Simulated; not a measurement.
Gas-phase electronic energies from the program, PBE0-D4/def2-TZVP geometries. CCSD(T)/CBS adds triple-zeta CCSD(T) − MP2 to the extrapolated MP2 energy (def2 sets, frozen cores). This one scheme is used for every species. Functionals use def2-TZVPP. HSE06 is defined as in plane-wave codes. Elements past krypton have def2 core potentials. For Sn outer-core shells are correlated without core-valence functions, which leaves a few kJ/mol of doubt a bond. One conformer a species, not always the lowest.

`O=C=[N][SnH3]` + CH₃NH₂ → `C[NH][SnH3]` + `N=C=O`  (ligand exchange at the Sn–N bond)

`O=C=[N][SnH3]`:

```xyz
7

O     1.517    2.399    1.098
C     0.805    1.679    0.514
N     0.048    0.997   -0.120
Sn   -0.494   -0.939   -0.331
H    -2.191   -0.909   -0.373
H     0.191   -1.444   -1.801
H     0.124   -1.783    1.012
```

CH₃NH₂:

```xyz
7

C     0.143    0.293    0.465
N     0.040   -0.634   -0.648
H    -0.636    1.068    0.507
H     1.112    0.797    0.428
H     0.110   -0.264    1.405
H     0.080   -0.139   -1.530
H    -0.848   -1.120   -0.627
```

`C[NH][SnH3]`:

```xyz
10

C     0.487    0.085    1.391
N     0.780    0.246   -0.022
Sn   -0.725   -0.028   -1.353
H     1.339    0.414    1.995
H    -0.358    0.724    1.666
H     0.235   -0.940    1.702
H     1.617   -0.261   -0.278
H    -0.032    0.123   -2.903
H    -1.863    1.200   -1.025
H    -1.478   -1.562   -1.175
```

`N=C=O`:

```xyz
4

N     0.083   -0.363    0.669
C    -0.252    0.038   -0.420
O    -0.675    0.324   -1.463
H     0.844    0.002    1.214
```

Q: Is it downhill or uphill in electronic energy at CCSD(T)/CBS, and by how much? (Best estimate.)

A: Computed: Uphill: ΔE = +59.6 kJ/mol.

Q: What do these levels give: LDA (SPW92), PBE0-D4, r2SCANh-D4, HSE06-D4, BHLYP, LC-ωPBE, HF/def2-SVP, MP2/def2-SVP, CCSD(T)/def2-SVP, SCS-MP2/def2-TZVPP, MP2/def2-QZVPP, HF/CBS(def2)? (Best estimate.)

A: the program gave: LDA (SPW92) 46.8, PBE0-D4 58.8, r2SCANh-D4 59.3, HSE06-D4 58.8, BHLYP 69.6, LC-ωPBE 63.2, HF/def2-SVP 82.6, MP2/def2-SVP 63.8, CCSD(T)/def2-SVP 62.2, SCS-MP2/def2-TZVPP 64.5, MP2/def2-QZVPP 60.8, HF/CBS(def2) 81.9 kJ/mol.

Largest T1 diagnostic among the species: 0.018.

The D4 term adds −3.1 kJ/mol with B3LYP and −1.6 kJ/mol with PBE0; it sums over pairs of atoms, weighted by their polarisabilities, and B3LYP, whose exchange is more repulsive, gets the larger term. From r2SCAN to r2SCAN0 (25 % exact exchange), in def2-TZVPP and without D4, ΔE moves by +5.1 kJ/mol. Leaving LDA and LC-ωPBE aside and taking each functional with its dispersion term where it has one, the values, not all of them listed here, spread over 15.9 kJ/mol, from revPBE-D4 to BHLYP-D4. LDA lies −6.7 kJ/mol from PBE without D4.

B3LYP here is the variant with VWN-RPA as its local correlation; programs differ in this.

Wall-clock times of runs on species here (4 to 10 atoms): revPBE-D4/def2-TZVPP single point (4 runs), 0.85 to 2 s each on 2 to 4 threads; PBE0-D4/def2-TZVPP single point (4 runs), 1.1 to 2.8 s each on 2 to 4 threads; LC-wPBE/def2-TZVPP single point, 1.3 s on 4 threads; MP2/def2-QZVPP single point (3 runs), 4.9 to 19 s each on 2 to 4 threads; CCSD(T)/def2-TZVPP single point (4 runs), 3.2 to 81 s each on 2 to 4 threads; PBE0-D4/def2-TZVP vibrational analysis (4 runs), 16 s to 2.1 min each on 2 to 4 threads. The processor was Arm Neoverse V2 (where recorded). Some hosts were shared with other jobs. The program was a development build.
